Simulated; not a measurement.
Start from `F[SiH2][SiH2]S` and change one atom or group to get `C[SiH2][SiH2][SiH2]F`.

PBE0-D4/def2-TZVP geometries, multiplicity 1. Each molecule was computed in one conformer, which needn't be the lowest.

| property | `F[SiH2][SiH2]S` |
| --- | --- |
| HOMO–LUMO gap (PBE/def2-TZVPP) / eV | 4.39 |
| size of the dipole moment (B3LYP/def2-TZVPP) / D | 1.18 |
| HOMO–LUMO gap (ωB97M-V/def2-TZVPP) / eV | 10.29 |
| LUMO energy (B3LYP/def2-TZVPP) / eV | -1.19 |
| LUMO energy (PBE/def2-TZVPP) / eV | -1.86 |
| HOMO energy (B3LYP/def2-TZVPP) / eV | -7.20 |

**Question.** What does the change do to each property? (An estimate is asked.)

**Answer.** The program gave:
```json
{"property": "HOMO–LUMO gap (PBE/def2-TZVPP) / eV", "`C[SiH2][SiH2][SiH2]F`": "5.17", "shift": "0.78"}
{"property": "size of the dipole moment (B3LYP/def2-TZVPP) / D", "`C[SiH2][SiH2][SiH2]F`": "0.66", "shift": "-0.52"}
{"property": "HOMO–LUMO gap (ωB97M-V/def2-TZVPP) / eV", "`C[SiH2][SiH2][SiH2]F`": "10.80", "shift": "0.51"}
{"property": "LUMO energy (B3LYP/def2-TZVPP) / eV", "`C[SiH2][SiH2][SiH2]F`": "-0.89", "shift": "0.30"}
{"property": "LUMO energy (PBE/def2-TZVPP) / eV", "`C[SiH2][SiH2][SiH2]F`": "-1.56", "shift": "0.30"}
{"property": "HOMO energy (B3LYP/def2-TZVPP) / eV", "`C[SiH2][SiH2][SiH2]F`": "-7.63", "shift": "-0.43"}
```

With PBE0 the HOMO falls by 0.40 eV and the LUMO rises by 0.30 eV, so the gap widens by about 0.70 eV. PBE moves the HOMO by -0.48 eV and ωB97M-V by -0.26 eV. Dipoles are sizes alone; their direction can turn.

B3LYP here is the variant with VWN-RPA as its local correlation; programs differ in this.

Positive LUMOs are unbound, so they and the gaps depend on the basis.

Wall times of runs on species here (9 to 14 atoms): PBE0-D4/def2-TZVPP single point (2 runs), 2.1 to 4.7 s each on 2 threads, plus one NVIDIA H100 GPU for one of the runs; PBE0-D4/def2-TZVP vibrational analysis, 2.8 min on 2 threads. They ran on AMD EPYC 7R13 or Arm Neoverse V1. The hosts and some GPUs were shared with other jobs. The program was a development build.
